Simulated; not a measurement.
The numbers below are computed, except where a source is named.
Fractional charge and spin in the 6s shell of astatine: the spin-up occupation runs from 0 to 1 and the spin-down occupation from 0 to 1; the fullest corner is At, [Xe] 4f14 5d10 6p(up 2.5, down 2.5) 6s(up 1, down 1). Level of theory: scalar-relativistic Kohn-Sham, PBE, spin-polarised, spherical densities, finite nucleus; Fermi nuclear charge, rms radius of each element as measured or else 0.836 A^(1/3) + 0.57 fm (a radial shooting solver on a logarithmic mesh with Libxc functionals). Energy (eV) minus the two flat planes that join the four corners (they meet along the diagonal where the two added fractions sum to one electron); zero is where a piecewise linear energy would lie.

| down \ up | 0 | 0.25 | 0.5 | 0.75 | 1 |
|---|---|---|---|---|---|
| 0 | 0.000 | -0.942 | -1.250 | -0.932 | 0.000 |
| 0.25 | -0.942 | -1.199 | -0.832 | 0.147 | -0.860 |
| 0.5 | -1.250 | -0.832 | 0.195 | -0.764 | -1.136 |
| 0.75 | -0.932 | 0.147 | -0.764 | -1.089 | -0.844 |
| 1 | 0.000 | -0.860 | -1.136 | -0.844 | 0.000 |

Corners above the fullest one (they belong to At+ and the next ion): (up 1, down 0) 23.801 eV, (up 0, down 1) 23.801 eV, (up 0, down 0) 57.946 eV. With half an added electron in each spin the energy lies 0.195 eV from the planes, and with half an added electron in spin up alone -1.250 eV. The planes are only a guide here: the flat-plane condition holds for ground states with one frontier orbital, while this shell lies below other occupied shells, so the corners above the fullest one are inner-hole states and not the ground states of those ions.

Run times: 15 timed runs behind this needed 0.38 to 0.4 s of wall time each (median 0.39 s), on one thread (processor not recorded).
